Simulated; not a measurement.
Values are calculated unless marked as measured or tabulated.
Ionisation ladder of mendelevium, from Md XLV to Md LXVI. Each ion is in the ground configuration listed by NIST, and IE = E(next ion) - E(this ion). Code: a radial shooting solver on a logarithmic mesh with Libxc functionals. Model: scalar-relativistic Kohn-Sham, r2SCAN, spin-polarised, spherical densities, finite nucleus; open shells are filled with parallel spins first (spin-orbit coupling, left out, can overturn this in heavy ions); meta-GGA in the generalised Kohn-Sham scheme; Fermi nuclear charge, rms radius 5.89 fm (estimated from 0.836 A^(1/3) + 0.57 fm).

species,configuration,E (hartree),"IE, Delta-SCF (eV)",-e(HOMO) (eV),HOMO,"IE, NIST (eV)",kind,error (eV)
Md XLV,[Kr] 4d10 4f11,-34492.1632,2233.0,2195.4,4f down,2110,theory,+123.0
Md XLVI,[Kr] 4d10 4f10,-34410.1029,2310.6,2272.7,4f down,2200,theory,+110.6
Md XLVII,[Kr] 4d10 4f9,-34325.1896,2389.0,2350.8,4f down,2290,theory,+99.0
Md XLVIII,[Kr] 4d10 4f8,-34237.3939,2468.2,2429.6,4f down,2390,theory,+78.2
Md XLIX,[Kr] 4d10 4f7,-34146.6880,2575.0,2535.2,4f up,2480,theory,+95.0
Md L,[Kr] 4d10 4f6,-34052.0569,2657.5,2617.3,4f up,2580,theory,+77.5
Md LI,[Kr] 4d10 4f5,-33954.3961,2740.8,2700.2,4f up,2680,theory,+60.8
Md LII,[Kr] 4d10 4f4,-33853.6740,2824.9,2784.0,4f up,2760,theory,+64.9
Md LIII,[Kr] 4d10 4f3,-33749.8600,2909.9,2868.6,4f up,2860,theory,+49.9
Md LIV,[Kr] 4d10 4f2,-33642.9245,2995.6,2953.9,4f up,2950,theory,+45.6
Md LV,[Kr] 4d10 4f1,-33532.8393,3082.0,3040.1,4f up,3050,theory,+32.0
Md LVI,[Kr] 4d10,-33419.5779,3557.4,3520.7,4d,3513,theory,+44.4
Md LVII,[Kr] 4d9,-33288.8461,3637.2,3600.4,4d down,3592,theory,+45.2
Md LVIII,[Kr] 4d8,-33155.1802,3717.2,3680.4,4d down,3675,theory,+42.2
Md LIX,[Kr] 4d7,-33018.5746,3797.3,3760.4,4d down,3762,theory,+35.3
Md LX,[Kr] 4d6,-32879.0262,3877.5,3840.5,4d down,3845,theory,+32.5
Md LXI,[Kr] 4d5,-32736.5324,3987.3,3949.0,4d up,3926,theory,+61.3
Md LXII,[Kr] 4d4,-32590.0033,4070.3,4031.9,4d up,4109,theory,-38.7
Md LXIII,[Kr] 4d3,-32440.4241,4153.4,4114.9,4d up,4194,theory,-40.6
Md LXIV,[Kr] 4d2,-32287.7896,4236.6,4198.1,4d up,4286,theory,-49.4
Md LXV,[Kr] 4d1,-32132.0967,4319.9,4281.4,4d up,4371,theory,-51.1
Md LXVI,[Kr],-31973.3428,4854.2,4817.4,4p,4720,theory,+134.2

Reference values: NIST Atomic Spectra Database (exp. = measured, semi-emp. = semi-empirical, theory = theoretical value adopted there). The ionisation energy per charge of the ion left behind rises most, in proportion, at Md LVI ([Kr] 4d10), from 56.036 to 63.525 eV. Open shells are spherical and high-spin; term and fine-structure splittings are not resolved. Spin-orbit splitting is averaged out at the scalar-relativistic level.

Run times: 23 timed runs behind this took 0.21 to 0.26 s of wall time each (median 0.23 s), on one thread (processor not recorded).
